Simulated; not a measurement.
1-ethyl-3-methylimidazolium bromide, `CCn1cc[n+](C)c1.[Br-]` was relaxed with r2SCAN-D4 (def2-SVP) in these states: charge -1 doublet, neutral singlet. The geometries follow in no particular order.

A:

```xyz
20

C    -2.364    0.133    1.373
C    -1.981   -0.532    0.060
N    -0.688   -0.066   -0.439
C    -0.386    1.234   -0.813
C     0.958    1.287   -1.033
N     1.466    0.021   -0.797
C     2.865   -0.331   -0.646
C     0.465   -0.760   -0.331
H    -3.313   -0.288    1.737
H    -2.500    1.219    1.247
H    -1.572   -0.045    2.119
H    -1.889   -1.620    0.191
H    -2.732   -0.355   -0.729
H    -1.153    1.999   -0.905
H     1.596    2.108   -1.349
H     3.483    0.493   -1.025
H     3.093   -1.245   -1.214
H     3.047   -0.502    0.431
H     0.530   -1.833   -0.188
Br    1.074   -0.916    2.311
```

B:

```xyz
20

C    -2.0483   -1.1176   -0.3627
C    -1.1262   -1.5931    0.7593
N     0.2092   -1.0243    0.7111
C     1.1031   -1.3510   -0.3174
C     1.8333   -0.2446   -0.6295
N     1.4348    0.8031    0.1775
C     1.5653    2.2035   -0.1441
C     0.4125    0.3510    1.0573
H    -3.0543   -1.5595   -0.2542
H    -1.6445   -1.4187   -1.3443
H    -2.1473   -0.0143   -0.3555
H    -1.5565   -1.3290    1.7419
H    -1.0233   -2.6958    0.7467
H     1.1919   -2.3718   -0.6908
H     2.6653   -0.1374   -1.3271
H     2.3516    2.3311   -0.9055
H     1.8536    2.7755    0.7573
H     0.5988    2.6136   -0.5079
H    -0.4804    1.0006    1.1152
Br   -2.1385    2.7787   -0.2275
```

Problem. Judge from the bond lengths which geometry belongs to which state (an estimate).

Solution. A is the neutral singlet (N3–C8 1.350 Å, N6–C8 1.352 Å, C8–H19 1.085 Å); B is the charge -1 doublet (N3–C8 1.433 Å, N6–C8 1.423 Å, C8–H19 1.106 Å).

At r2SCAN-D4/def2-SVP the highest occupied level of the relaxed charge -1 doublet lies above zero (up to 1.64 eV). Energy differences put its binding near zero (0.06 eV; each at its own geometry, to the charge 0 singlet, at PBE0-D4/def2-TZVP), which leaves it undecided.

Of two timed runs behind this (r2SCAN-D4/def2-SVP relaxation; inputs of 20 atoms), the shorter needed 31 s of wall time and the longer 2 min, on 4 threads of Arm Neoverse V2. Launch command: `dft run in.yaml --threads 4 --pin off --events-out ev --progress --plain --max-ram 6963MiB`. The hosts were shared with other jobs. The program was a development build.
